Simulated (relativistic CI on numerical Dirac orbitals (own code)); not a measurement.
Db LXII: q coefficients and field-shift factors

Method of calculation: Dirac-Coulomb-Breit CI, separate exchange-only KLI orbitals for each configuration, derivatives by finite differences, unscaled Slater integrals, QED left out (own radial code, finite nucleus).

CI space (outside the closed core [Ar] 3d10): 4s2 4p6 4d8, 4s2 4p6 4d7 4f, 4s2 4p5 4d9, 4s2 4p4 4d10, 4s2 4p5 4d8 4f, 4s 4p6 4d9, 4s 4p6 4d8 4f, 4p6 4d10. Levels of other configurations are missing.

With x = (α/α₀)² − 1 an excitation energy changes as ω = ω₀ + qx; K = 2q/ω₀ is the relative enhancement. Terms are leading LS components, so labels can repeat. The field-shift factor is F = δν/δ⟨r²⟩ for the transition from the lowest level.

Lowest level 4s2 4p6 4d8 3F_4.

| Level | ω₀ (cm⁻¹) | q (cm⁻¹) | K | F (GHz/fm²) |
| --- | --- | --- | --- | --- |
| 4s2 4p6 4d8 1D_2 | 46664 | 1654 | 0.0709 | -1.95 |
| 4s2 4p6 4d8 1S_0 | 160643 | 8448 | 0.105 | 3.65 |
| 4s2 4p6 4d8 3F_3 | 870498 | 926100 | 2.13 | 156 |
| 4s2 4p6 4d8 3P_2 | 921916 | 927900 | 2.01 | 156 |
| 4s2 4p6 4d8 3P_1 | 945927 | 929700 | 1.97 | 159 |
| 4s2 4p6 4d8 1G_4 | 948425 | 922700 | 1.95 | 159 |
| 4s2 4p6 4d8 3F_2 | 1781166 | 1.854e+06 | 2.08 | 310 |
| 4s2 4p6 4d8 3P_0 | 1910634 | 1.855e+06 | 1.94 | 317 |
| 4s2 4p6 4d7 4f 3G°_4 | 2751509 | 24230 | 0.0176 | 276 |
| 4s2 4p6 4d7 4f 5G°_5 | 2773561 | 30910 | 0.0223 | 278 |
| 4s2 4p6 4d7 4f 3F°_3 | 2784736 | 36620 | 0.0263 | 278 |
| 4s2 4p6 4d7 4f 3P°_2 | 2788110 | 27370 | 0.0196 | 277 |
| 4s2 4p6 4d7 4f 3F°_2 | 2801412 | 30700 | 0.0219 | 275 |

At this charge energies of transitions that change n are usually good to better than 1 %, and those within a shell (Δn = 0) to a few per cent.
